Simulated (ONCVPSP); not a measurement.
thallium: ONCV pseudisation with PBE, scalar-relativistic reference atom.

```
Element                 : thallium
Generator               : ONCVPSP 4.0.1
Type                    : optimised norm-conserving Vanderbilt (ONCV)
Functional              : PBE
Relativity              : scalar-relativistic
Frozen core             : [Xe] 4f14 5d10
Valence charge          : 3
Reference configuration : 6s2 (charge +1)
Partial waves           : 6s: rc 1.70 bohr, ncon 4, nbas 8, qcut 4.3 1/bohr, 1 projector; p scattering state at 0.38 Ha: rc 1.35 bohr, ncon 4, nbas 9, qcut 5.6 1/bohr, 3 projectors, debl 3.4 Ha; d scattering state at 0.04 Ha: rc 1.30 bohr, ncon 5, nbas 10, qcut 6.9 1/bohr, 2 projectors, debl 3.5 Ha
Local potential         : polynomial inside 0.90 bohr (lpopt 3, dvloc0 0 Ha)
Core correction         : none
```

All-electron outer shells of the reference configuration (PBE, scalar-relativistic, ld1.x):

| shell | level (eV) | outermost node (bohr) | outermost maximum (bohr) |
| --- | --- | --- | --- |
| 5d | -22.75 | 0.53 | 1.11 |
| 6s | -16.31 | 1.04 | 2.05 |

Task: Is a potential produced?

Result: No. ONCVPSP 4.0.1 stopped with "optimize: ERROR ps0norm > uunorm, code will stop": the continuity conditions at rc already need more norm inside rc than the all-electron wave has, so norm conservation cannot be met. It happened in the s channel.

The ONCVPSP run behind this lasted 0.38 s of wall time on one thread (processor not recorded). Launch command: `oncvpsp.x < Tl.dat > Tl.out`.
